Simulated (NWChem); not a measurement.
```csv
,SMILES,formula,geometry optimised at
A,CC(C)Br,C3H7Br,PBE0/def2-SVP
B,C#CC(=C)F,C4H3F,PBE-D3(BJ)/def2-SVP
C,Cl[SiH2][GeH3],GeSiH5Cl,PBE-D3(BJ)/def2-SVP
D,[Cl][Al]([Cl])[F],AlCl2F,PBE0/def2-SVP
```

Q: Rank by dipole moment, lowest first, as NWChem gives it at M06/6-31G*.

A: D (0.32 D), B (1.53 D), C (1.90 D), A (2.26 D)
